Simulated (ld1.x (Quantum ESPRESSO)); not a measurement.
**Which change was made? (At, TM)**

ld1.x (Quantum ESPRESSO) 7.5 input, shortened:

```
&input
   title='At', zed=85., rel=2, dft='PBE', iswitch=3,
   config='[Xe] 4f14 5d10 6s1.75 6p5.25 6d-2', rel_dist='average'
 /
 &inputp
   pseudotype=2, tm=.true., lloc=1,
   nlcc=.true., rcore=0.70
 /
3
6S  1  0   1.75   0.00  1.40  1.40  0.0
6D  3  2  -2.00   0.20  1.30  1.30  0.0
6P  2  1   5.25   0.00  1.60  1.60  0.0
 &test
   configts(1)='6s1.75 6p5.25'
 /
```

Open shells are filled in proportion to 2j + 1 (rel_dist='average').

Cutoffs, loose and tight: the cutoffs (Ry, on a coarse ladder) from which the occupation-weighted sum of valence levels, in a spherical-Bessel basis at the reference potential, stays within 10 and 1 mRy of its value at 400 Ry. They do not see the model core or the augmentation charge, which bear on the density cutoff. Test errors are all-electron minus pseudo excitation energies from the reference, over the configurations 6s2 6p5; 6s2 6p4; 6s2 6p3; 6s2 6p5.3; 6s2 6p2; 6s1 6p5; 6s1 6p6; variants that change the core or the reference have their own tests. The largest error is taken over the tests solved by every variant that gives reliable tests at all, those not shown here included: 6s2 6p3; 6s2 6p4; 6s2 6p5; 6s2 6p5.3.

The base gives: outcome: generated, misses its reference levels by 2.51 eV; cutoff, loose: 100 Ry; cutoff, tight: 180 Ry; bound ghosts: s, d5/2; largest test error (meV): +1499.

(1) After one change the result is: outcome: generated, misses its reference levels by 2.19 eV; cutoff, loose: 30 Ry; cutoff, tight: 55 Ry; bound ghosts: d3/2, d5/2; largest test error (meV): +399. Which change was it?
A. all radii but the core radius scaled by about 0.81 (s 1.14, p 1.30, d 1.06 bohr)
B. all radii but the core radius scaled by about 1.10 (s 1.54, p 1.76, d 1.42 bohr)
C. all radii but the core radius scaled by about 1.25 (s 1.74, p 2.00, d 1.62 bohr)

Results:

(1) C. The others give: all radii but the core radius scaled by about 0.81 (s 1.14, p 1.30, d 1.06 bohr) → outcome: generated, misses its reference levels by 2.66 eV; cutoff, loose: 300 Ry; cutoff, tight: over 300 Ry; bound ghosts: d3/2, d5/2; largest test error (meV): +2087 | all radii but the core radius scaled by about 1.10 (s 1.54, p 1.76, d 1.42 bohr) → outcome: generated, misses its reference levels by 2.36 eV; bound ghosts: d5/2, s; largest test error (meV): +966.

Time and hardware: 4 timed runs behind this needed 2.4 to 3 s of wall time each, on one thread (processor not recorded).
